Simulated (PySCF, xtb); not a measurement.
Al(Me)2(SMe) (C₃H₉AlS), SMILES [CH3][Al]([CH3])[S]C. The values are those of a single conformer.

Harmonic wavenumbers (cm⁻¹) from GFN2-xTB run with xtb at its own minimum, in rising order: 25, 60, 84, 106, 140, 144, 171, 177, 412, 487, 520, 544, 590, 635, 695, 711, 932, 946, 1289, 1299, 1311, 1438, 1439, 1449, 1455, 1458, 1459, 2916, 2918, 2924, 2933, 2940, 2944, 3001, 3038, 3038.

### Question
What does PBE-D3(BJ)/def2-SVP (PySCF) give at its own minimum? (The exact figures need the calculation; the answer reports its results.)

### Answer
43, 62, 64, 91, 120, 155, 167, 216, 424, 562, 580, 599, 658, 688, 697, 719, 927, 935, 1161, 1162, 1282, 1373, 1376, 1376, 1377, 1403, 1408, 2962, 2963, 2984, 3049, 3054, 3065, 3075, 3089, 3096. Paired by order, the mean absolute difference is 51 cm⁻¹ and the zero-point energies are 66.7 and 67.1 kcal/mol.
